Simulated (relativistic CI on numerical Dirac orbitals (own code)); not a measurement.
**Es¹⁷⁺: q coefficients and field-shift factors**

These numbers are calculated, not measured: Dirac-Coulomb-Breit CI, orbitals from a KLI potential per configuration, derivatives by finite differences, unscaled Slater integrals, QED left out (own radial code, finite nucleus).

Configurations in the expansion (outside the closed core [Xe] 4f14 5d10): 5f²6s², 5f6s²6p, 5f⁴, 5f²6s6p, 5f³6s, 5f6s6p², 6s²6p², 6s6p³, 5f²6p², 5f6p³. Double excitations out of closed p, d and f shells are left out; levels of such configurations are missing from the list, as are those of other unlisted configurations, and high levels can miss mixing partners.

With x = (α/α₀)² − 1 an excitation energy changes as ω = ω₀ + qx; K = 2q/ω₀ is the relative enhancement. Terms are leading LS components, so labels can repeat. The field-shift factor is F = δν/δ⟨r²⟩ for the transition from the lowest level.

Lowest level 5f²6s² ³H4.

```csv
Level,ω₀ (cm⁻¹),q (cm⁻¹),F (GHz/fm²)
5f²6s² ³F2,8604.0,-51400,43.9
5f²6s² ³H5,20164.6,20300,6.31
5f6s²6p ³G3,22849.8,-319900,299
5f²6s² ¹G4,24099.2,-25830,44.3
5f²6s² ³F3,27774.4,-159700,126
5f²6s² ³H6,35700.6,29110,11.5
5f6s²6p ³F2,36229.6,-354300,310
5f²6s² ³P0,37822.6,-177900,147
5f²6s² ¹D2,46777.6,-35720,44.5
5f²6s² ³F4,48709.0,3788,39
5f6s²6p ³D3,52295.4,-437000,391
5f²6s² ³P1,53902.9,18660,8.94
5f²6s² ¹I6,57981.9,27380,12.5
```

At this charge transitions that keep the count of f electrons are usually good to a few per cent. Terms inside the open d or f shell come out 10 to 20 % too wide with unscaled integrals. Levels that differ in their count of f electrons can be misplaced by several ten thousand cm⁻¹, since the correlation energy of f electrons is missing or only estimated; rates across such gaps can be off by orders of magnitude.

Which transition from the lowest level has the largest |K|?

5f6s²6p ³G3 at 22849.8 cm⁻¹, K = -28.
